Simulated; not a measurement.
Calculation: frozen-core CCSD(T)/def2-TZVPP // TPSSh-D3(BJ)/def2-TZVP.

Input:
```yaml
crystal:
  periodic: [false, false, false]
  atoms:
    - { symbol: Se, position_ang: [1.958623, -0.763215, -0.50883] }
    - { symbol: C, position_ang: [0.284695, -0.406453, 0.387341] }
    - { symbol: C, position_ang: [-0.966044, -0.450967, -0.447159] }
    - { symbol: C, position_ang: [-0.478835, 0.856949, 0.110067] }
    - { symbol: H, position_ang: [2.738007, 0.246081, 0.225937] }
    - { symbol: H, position_ang: [0.227682, -0.821514, 1.384987] }
    - { symbol: H, position_ang: [-1.840591, -0.911791, -0.005541] }
    - { symbol: H, position_ang: [-0.857591, -0.611673, -1.512179] }
    - { symbol: H, position_ang: [-1.020229, 1.298388, 0.938126] }
    - { symbol: H, position_ang: [-0.041915, 1.564863, -0.581793] }
basis:
  gaussian: { orbitals: def2-TZVPP }
correlation:
  method: ccsd_t
```

Output:

```
WARN dft: RAYON_NUM_THREADS=2 ignored (pool sized by the plan → 2); use --threads N
Functional definition: HF
1350 factors; integrals over basis functions are off by at most 8.6e-4 eV
mean field evaluation 1: about -68486.4655 eV, gradient 3.1e1 eV
mean field evaluation 2: about -68486.6879 eV, gradient 3.1e1 eV
mean field evaluation 4: about -68489.4459 eV, gradient 3.9e0 eV
mean field evaluation 8: about -68489.4973 eV, gradient 2.5e-1 eV
mean field evaluation 16: about -68486.4657 eV, gradient 3.1e1 eV
mean field -68489.49758512 eV, -2516.9426124042 hartree, gradient 2.0e-6 eV, S^2 0.000000; 0 other end points of the search recorded, 0 dependent functions left out
12 core orbitals not correlated
reference -68489.49758512 eV, -2516.9426124042 hartree; 17, 17 occupied and 196, 196 virtual orbitals, 1350 factors
second order -21.35721911 eV of doubles, -0.00000000 eV of singles
cycle   1  -21.58876117 eV  change   -2.3e-1 eV  update   9.2e-2
cycle   2  -22.14149473 eV  change   -5.5e-1 eV  update   2.5e-2
cycle   3  -22.20711953 eV  change   -6.6e-2 eV  update   1.0e-2
cycle   4  -22.20317083 eV  change    3.9e-3 eV  update   2.4e-3
cycle   5  -22.20420098 eV  change   -1.0e-3 eV  update   8.6e-4
cycle   6  -22.20415814 eV  change    4.3e-5 eV  update   2.6e-4
cycle   7  -22.20402937 eV  change    1.3e-4 eV  update   9.1e-5
cycle   8  -22.20403995 eV  change   -1.1e-5 eV  update   3.4e-5
perturbative correction -0.92327701 eV, -0.0339298042 hartree
Total energy: -68512.62490208 eV, -2517.7925256263 hartree
```

Cost: about 6 core-minutes (a rough figure).
